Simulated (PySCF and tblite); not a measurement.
Values are calculated unless marked as measured or tabulated.
C₅H₅ClF₂Si, numbered as in [F:1][CH:2]([F:3])[Si@@H:4]1[CH:5]=[CH:6][CH:7]=[C:8]1[Cl:9]. Search: ETKDG and KDG, MMFF94s, GFN2-xTB, 60 starts; geometries at GFN2-xTB. Free energies are PBE0-D3(BJ)/def2-SVP (IEF-PCM, tetrahydrofuran) single points with GFN2-xTB rigid-rotor and vibrational terms (modes under about 100 cm⁻¹ blended into free rotors). Symmetry numbers and mirror images are counted. Conformers within 2.5 kcal/mol (GFN2-xTB free energy) were kept, 3 at most. GIAO shieldings: WP04/pcSseg-1 (IEF-PCM, tetrahydrofuran). Shifts are against TMS (¹H), TMS (¹³C), TMS (²⁹Si) at the same level. (PySCF 2.14, tblite 0.8.)

Torsions listed: F1–C2–Si4–C5. The 5-ring runs over atoms 4–5–6–7–8.

| conformer | shape | point group | mirror pair | ΔE(DFT) | Δ(G−E) at 298.15 K | δ H2 (ppm) |
| --- | --- | --- | --- | --- | --- | --- |
| 1 | 5-ring flat; 178° | C1 | no | 0.00 | 0.00 | 6.53 |
| 2 | 5-ring flat; -85° | C1 | no | 0.02 | 0.08 | 6.72 |
| 3 | 5-ring flat; 54° | C1 | no | 0.17 | 0.12 | 6.72 |

Energies in kcal/mol; the thermal term leaves out symmetry numbers and mirror images.

(1) Work out the weights at 298.15 K and the ¹H shift of H2 under fast exchange.

## Answers

(1) RT = 0.592 kcal/mol. Each conformer gets RT ln(σ/g), with σ the rotational symmetry number and g = 2 for a mirror pair: 1: σ = 1, g = 1, G = 0.00 + 0.00 + 0.00 = 0.00, 0.00 above the lowest, exp(−ΔG/RT) = 1.000; 2: σ = 1, g = 1, G = 0.02 + 0.08 + 0.00 = 0.11, 0.11 above the lowest, exp(−ΔG/RT) = 0.837; 3: σ = 1, g = 1, G = 0.17 + 0.12 + 0.00 = 0.29, 0.29 above the lowest, exp(−ΔG/RT) = 0.610. The sum is 2.446, so the weights are 40.9, 34.2, 24.9 %. The averaged shift is 6.64 ppm. At 298.15 K the leading conformer alone gives 6.53 ppm and bare DFT energies give 6.65 ppm.


Conformer gaps in def2-SVP on xTB geometries can be 2 kcal/mol too large for S=O, P=O and other polar bonds.

Run time: the run behind this (14 atoms in its input) took 4.1 min on one thread of AMD EPYC. The host was shared, so the time is rough.
